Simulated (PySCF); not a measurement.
Isomers of C3H6OSi. Method used: TDDFT CAM-B3LYP/def2-SVPD, vertical, gas phase, core orbitals frozen in the response in PySCF 2.14.0, density-fitted response routines. Geometries: GFN2-xTB; one conformer of each isolated species. Triplets are in the Tamm–Dancoff approximation.

Question: Rank by computed HOMO–LUMO gap, lowest first.
A. `C1[SiH2]OC=C1`
B. `CC1=CO[SiH2]1`
C. `C#CC[SiH2]O`
D. `[SiH]1(CC1)C=O`
E. `C([SiH2]O)#CC`
F. `O[Si@@H]1C=CC1`

Answer: D (7.90 eV), B (8.27 eV), A (8.97 eV), F (9.58 eV), E (9.71 eV), C (9.87 eV).

```json
{"SMILES": "O=C[SiH]1CC1", "gap (eV)": "7.90", "first f ≥ 0.01 (nm)": "240", "α (au)": "67.4", "T1 (eV)": "2.68", "HOMO (eV)": "-8.48", "LUMO (eV)": "-0.58", "S1 mainly": "H-1→L (94%)"}
{"SMILES": "CC1=CO[SiH2]1", "gap (eV)": "8.27", "first f ≥ 0.01 (nm)": "212", "α (au)": "61.6", "T1 (eV)": "3.84", "HOMO (eV)": "-7.79", "LUMO (eV)": "0.49", "S1 mainly": "H→L (97%)"}
{"SMILES": "C1=CO[SiH2]C1", "gap (eV)": "8.97", "first f ≥ 0.01 (nm)": "188", "α (au)": "59.6", "T1 (eV)": "4.22", "HOMO (eV)": "-7.86", "LUMO (eV)": "1.12", "S1 mainly": "H→L (88%)"}
{"SMILES": "O[Si@@H]1C=CC1", "gap (eV)": "9.58", "first f ≥ 0.01 (nm)": "189", "α (au)": "60.8", "T1 (eV)": "4.29", "HOMO (eV)": "-8.96", "LUMO (eV)": "0.62", "S1 mainly": "H-1→L (70%)"}
{"SMILES": "CC#C[SiH2]O", "gap (eV)": "9.71", "first f ≥ 0.01 (nm)": "169", "α (au)": "65.4", "T1 (eV)": "5.02", "HOMO (eV)": "-9.07", "LUMO (eV)": "0.64", "S1 mainly": "H→L (69%)"}
{"SMILES": "C#CC[SiH2]O", "gap (eV)": "9.87", "first f ≥ 0.01 (nm)": "183", "α (au)": "63.1", "T1 (eV)": "5.48", "HOMO (eV)": "-8.92", "LUMO (eV)": "0.95", "S1 mainly": "H→L+3 (32%)"}
```

H and L stand for HOMO and LUMO.

Timing: 6 timed runs behind this (TDDFT CAM-B3LYP/def2-SVPD; inputs of 11 atoms) needed 19 to 27 s of wall time each (median 24 s), on one thread of Arm Neoverse V1. The hosts were shared, so the times are rough.
